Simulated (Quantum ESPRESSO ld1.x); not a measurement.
All-electron atom: the nobelium ion No+ in [Rn] 5f14 6d0.5 7s0.5 (fractional occupations, a model configuration). Method: scalar-relativistic Kohn-Sham, LDA (Slater exchange, Perdew-Zunger correlation), spin-polarised, spherical densities, point nucleus; open shells are filled with parallel spins first; computed with ld1.x of Quantum ESPRESSO 7.5.

Normalised radial functions P(r) = r R(r), r in bohr:

r,6p down,5f down
0.001756,0.0079,0.0000
0.00206,0.0101,0.0000
0.002418,0.0128,0.0000
0.002814,0.0162,0.0000
0.003303,0.0205,0.0000
0.003876,0.0260,0.0000
0.004548,0.0328,0.0000
0.005338,0.0411,0.0000
0.006264,0.0512,0.0000
0.007351,0.0633,0.0001
0.008557,0.0768,0.0002
0.01004,0.0930,0.0003
0.01178,0.1108,0.0005
0.01383,0.1297,0.0008
0.01623,0.1482,0.0015
0.01904,0.1643,0.0025
0.02235,0.1751,0.0044
0.02602,0.1770,0.0072
0.03053,0.1663,0.0122
0.03583,0.1384,0.0201
0.04205,0.0907,0.0325
0.04934,0.0232,0.0516
0.0579,-0.0587,0.0798
0.06795,-0.1431,0.1200
0.07911,-0.2089,0.1715
0.09283,-0.2413,0.2408
0.1089,-0.2158,0.3235
0.1278,-0.1235,0.4129
0.15,0.0235,0.4959
0.1761,0.1867,0.5530
0.2066,0.3076,0.5605
0.2405,0.3295,0.5011
0.2822,0.2241,0.3556
0.3312,0.0052,0.1266
0.3887,-0.2535,-0.1639
0.4561,-0.4453,-0.4746
0.5353,-0.4762,-0.7539
0.6282,-0.3108,-0.9547
0.7313,-0.0099,-1.0480
0.8582,0.3639,-1.0436
1.007,0.6895,-0.9554
1.182,0.8897,-0.8161
1.387,0.9391,-0.6574
1.627,0.8585,-0.5034
1.91,0.6956,-0.3680
2.223,0.5130,-0.2621
2.609,0.3332,-0.1751
3.062,0.1917,-0.1110
3.593,0.0966,-0.0663
4.217,0.0419,-0.0369
4.948,0.0153,-0.0188
5.807,0.0046,-0.0086
6.76,0.0012,-0.0037
7.933,0.0002,-0.0013
9.309,0.0000,-0.0004
10.92,0.0000,-0.0001

6p down: eigenvalue -32.449 eV, 4 radial nodes at r = 0.0517, 0.147, 0.332, 0.734 bohr, <r> = 1.56 bohr, 90 % of the charge inside 2.28 bohr. 5f down: eigenvalue -12.580 eV, 1 radial node at r = 0.356 bohr, <r> = 1.05 bohr, 90 % of the charge inside 1.70 bohr.

Run time: the calculation behind this took 2.5 s of wall time on one thread (processor not recorded).
